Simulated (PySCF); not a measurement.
19F chemical shifts

Method: PBE0/pcSseg-1 with gauge-including orbitals, geometry from GFN2-xTB, in PySCF (single conformer, no solvent model, no relativistic terms, fast rotation and ring inversion assumed for equivalent nuclei).

Shieldings were converted by a linear fit to measured shifts: 19F: δ = 146.13 − 0.903σ +14.6 on sp3 carbon (rms 6.0 ppm, 223 shifts, 7.0 ppm with the 5 outliers that the fit left out vs CFCl3, solution or neat liquid). Occasional misses reach two or three times the rms, and more in compound classes unlike the fitted ones.

Match the shifts -49.2, -95.3, -106.4, -164.6, -218.0 ppm to `C=CC(=C)C(=C)[C@H](C)CF`, `C[C@@H]1C[C@@H]2C=C(F)[C@H]1CC2`, `C=C=CC#CC(F)(F)F`, `C=C(F)[C@@H]1C[C@H]2CC[C@@H]1C2`, `C/C1=C/[C@@H](F)C/C=C\CC1`.

Answers

-49.2: C=C=CC#CC(F)(F)F (fluorine of a CF3 group); -95.3: C[C@@H]1C[C@@H]2C=C(F)[C@H]1CC2 (vinylic fluorine); -106.4: C=C(F)[C@@H]1C[C@H]2CC[C@@H]1C2 (vinylic fluorine); -164.6: C/C1=C/[C@@H](F)C/C=C\CC1 (fluorine on an sp3 carbon); -218.0: C=CC(=C)C(=C)[C@H](C)CF (fluorine on an sp3 carbon).

Cost: 5 timed runs behind this (PBE0/pcSseg-1 NMR shielding; inputs of 12 to 23 atoms) took 15 s to 2.2 min of wall time each (median 53 s), on one thread of various Arm Neoverse and Intel Xeon processors (where recorded). Some hosts were shared, so the times are rough.
